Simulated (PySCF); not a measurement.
From orbital energies to excitation energies

(H2In-mu-NCS)2, C2H4In2N2S2.
Bonds: In1–N4, In1–N10, N4–C5, N4–In7, C5–S6, In7–N10, N10–C11, C11–S12. Hydrogens: H2, H3 on In1; H8, H9 on In7.

Method: TDDFT PBE0/def2-SVPD, vertical, gas phase, core orbitals frozen in the response, def2 core potentials past Kr (PySCF). Geometry: PBE0-D3(BJ)/def2-SVP, one conformer, isolated molecule. Spin–orbit coupling is left out.

Orbital energies (eV): HOMO-3 -8.07, HOMO-2 -7.94, HOMO-1 -7.68, HOMO -7.59, LUMO -1.91, LUMO+1 -1.31, LUMO+2 -1.25.

Computed singlets:

| state | E (eV) | f |
| --- | --- | --- |
| S1 | 4.31 | 0.0000 |
| S2 | 4.33 | 0.0000 |
| S3 | 5.05 | 0.0000 |
| S4 | 5.11 | 0.141 |
| S5 | 5.33 | 0.0000 |
| S6 | 5.36 | 0.0000 |
| S7 | 5.40 | 0.0000 |
| S8 | 5.45 | 0.0018 |
| S9 | 5.67 | 0.0000 |
| S10 | 5.72 | 0.0029 |

Question: Assign a leading configuration to S1, S2, S3, S6, S7 and S10 and set E beside the orbital difference Δε.

Answer: 

```
state  leading configuration  weight  Δε (eV)  E (eV)  E − Δε (eV)       f       other configurations
   S1              HOMO→LUMO    0.78     5.68    4.31        -1.37  0.0000              H-1→L+1 (18%)
   S2            HOMO-1→LUMO    0.75     5.77    4.33        -1.43  0.0000                H→L+1 (21%)
   S3            HOMO-2→LUMO    0.66     6.03    5.05        -0.98  0.0000  H→L+3 (18%), H-1→L+5 (8%)
   S6            HOMO→LUMO+1    0.76     6.28    5.36        -0.91  0.0000                H-1→L (22%)
   S7          HOMO-1→LUMO+1    0.76     6.37    5.40        -0.97  0.0000                  H→L (20%)
  S10          HOMO-2→LUMO+1    0.70     6.64    5.72        -0.91  0.0029                H-3→L (25%)
```

E − Δε runs from -1.43 to -0.91 eV. Among themselves, these states come in the order of their orbital differences.

H and L stand for HOMO and LUMO. The other states: S4 5.11 eV, f 0.141, H-3→L (58%), H-1→L+3 (20%), H-2→L+1 (11%); S5 5.33 eV, f 0.0000, H→L+2 (96%); S8 5.45 eV, f 0.0018, H-1→L+2 (97%); S9 5.67 eV, f 0.0000, H-2→L+2 (97%).

Triplets, Tamm–Dancoff:

```tsv
state	E (eV)	λ (nm)	main configurations (H = HOMO, L = LUMO)
T1	4.06	305.7	H→L (73%), H-1→L+1 (21%)
T2	4.09	303.3	H-1→L (70%), H→L+1 (23%)
T3	4.17	297.3	H-2→L (66%), H-3→L+1 (23%)
T4	4.20	295.2	H-3→L (63%), H-2→L+1 (25%)
```

Summed over the main configurations (up to three a state, each over 8%) of all 10 singlets, the electron leaves HOMO-1 with weight 3.16, HOMO with weight 3.09, HOMO-2 with weight 2.44 and HOMO-3 with weight 0.83.

The vertical ionisation energy (ΔSCF) is 9.04 eV, 3.32 eV above S10.

Time and hardware: the TDDFT PBE0/def2-SVPD run behind this (12 atoms in its input) took 4.9 min on one thread of Arm Neoverse V1, with a peak memory of 1.2 GiB. The host was shared with other jobs, which can slow a run.
